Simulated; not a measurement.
Saddle point of CH₅Cl₂NSi, closed shell (CH₅Cl₂NSi ([CH3][Si]([NH2])([Cl])[Cl]) → SiNHCl₂ ([NH][Si]([Cl])[Cl]) + CH₄; bonds formed: C2–H4; bonds broken: Si1–C2, N3–H4), PBE0-D4/def2-TZVP structure:

```
10
angstrom
Si -0.8252 0.4431 0.0135
C 1.1751 -0.2098 0.2391
N -1.2287 -0.9056 -0.7528
H 0.2511 -0.8336 -0.3642
Cl -0.6780 2.2784 -0.8923
Cl -1.2628 0.8750 1.9659
H 1.4139 0.8572 0.2925
H 1.3234 -0.6699 1.2127
H 1.8873 -0.6002 -0.4955
H -2.0562 -1.2346 -1.2188
```

Energies are electronic, without zero-point energy. Barriers and step energies count from the start structure reached by relaxing down the imaginary mode; all methods use the PBE0-D4 structures, on which another method's saddle can fall below an end. Computed with an electronic-structure code (basis: def2-TZVPP, with def2-QZVPP for the basis limit); correlated methods freeze the cores. B3LYP uses VWN-RPA correlation. Extrapolation: Hartree–Fock as exp(−7.88 √X), correlation as X^−2.97.

| method | barrier (kcal/mol) | step energy (kcal/mol) |
| --- | --- | --- |
| SPW92 | ? | 60.42 |
| PBE-D4 | 74.64 | 53.65 |
| BLYP-D4 | 77.91 | 49.74 |
| r2SCAN-D4 | 79.36 | 57.19 |
| B97M-V | ? | 56.24 |
| PBE0-D4 | 81.16 | 60.02 |
| B3LYP-D4 | 82.93 | 55.40 |
| r2SCAN0-D4 | 83.72 | 61.69 |
| BHLYP-D4 | 90.34 | 61.86 |
| CAM-B3LYP-D4 | 85.44 | 59.27 |
| wB97X-V | 85.62 | 61.16 |
| wB97M-V | 83.68 | 59.46 |
| B2PLYP | 83.44 | 55.42 |
| PBE-QIDH | 84.52 | 62.19 |
| RPA on PBE | ? | 53.60 |
| HF | 101.62 | 63.82 |
| MP2 | 82.57 | 57.71 |
| CCSD | 88.08 | 59.22 |
| CCSD(T) | 84.70 | 57.24 |

(1) Fill in the withheld barriers. (To be estimated.)

The T1 diagnostic stays at or below 0.014.

## Answers

(1) Computed: SPW92 70.99; B97M-V 82.70; RPA on PBE 83.65 kcal/mol. Each is the energy of the saddle less that of the start structure, by the same method.

For comparison, the barrier by CCSD(T) at an estimated basis limit (MP2 extrapolated from triple and quadruple zeta, plus CCSD(T) − MP2 in triple zeta) is 84.00 kcal/mol.

Labels in which every atom is bracketed show which atoms are joined, not bond orders.

For scale, one of the runs: CCSD(T)/def2-TZVPP, 258 basis functions, launched by `dft run in.yaml --threads 8 --pin off --events-out ev --progress --plain --max-ram 19148MiB`. Time: 100 s of wall clock on 8 CPU threads of an Arm Neoverse V1; the host was shared. Peak host memory: 5.6 GiB.
